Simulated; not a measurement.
Correlation energies from several functionals, in hartree. Species: Tb4+ [Xe] 4f7; Sr [Kr] 5s2; Mg+ [Ne] 3s1; He+ 1s1; Bh [Rn] 5f14 6d5 7s2. Method: non-relativistic Kohn-Sham, r2SCAN, spin-polarised, spherical densities, point nucleus; meta-GGA in the generalised Kohn-Sham scheme; computed with a radial shooting solver on a logarithmic mesh with Libxc functionals. Every spin shell is full or empty, so the densities are truly spherical. Functionals are evaluated on that one density, not self-consistently.

| functional | Tb4+ | Sr | Mg+ | He+ | Bh |
|---|---|---|---|---|---|
| PW92 | -6.2280 | -3.4405 | -0.84204 | -0.029449 | -11.541 |
| VWN5 | -6.2546 | -3.4556 | -0.84633 | -0.029391 | -11.586 |
| Wigner | -3.2324 | -1.9968 | -0.53671 | 0 | -5.7074 |
| Chachiyo | -6.1461 | -3.3918 | -0.82629 | -0.029221 | -11.422 |
| AM05 | -5.8397 | -3.1804 | -0.75882 | -0.025733 | -10.945 |
| TPSS | -3.5485 | -1.8542 | -0.38431 | 0 | -6.9725 |
| SCAN | -3.5663 | -1.8536 | -0.37908 | 0 | -7.0461 |
| B95 | -4.4076 | -2.2312 | -0.44221 | 0 | -8.7246 |

Time and hardware: 5 timed runs behind this took 0.08 to 0.39 s of wall time each (median 0.18 s), on one thread (processor not recorded).
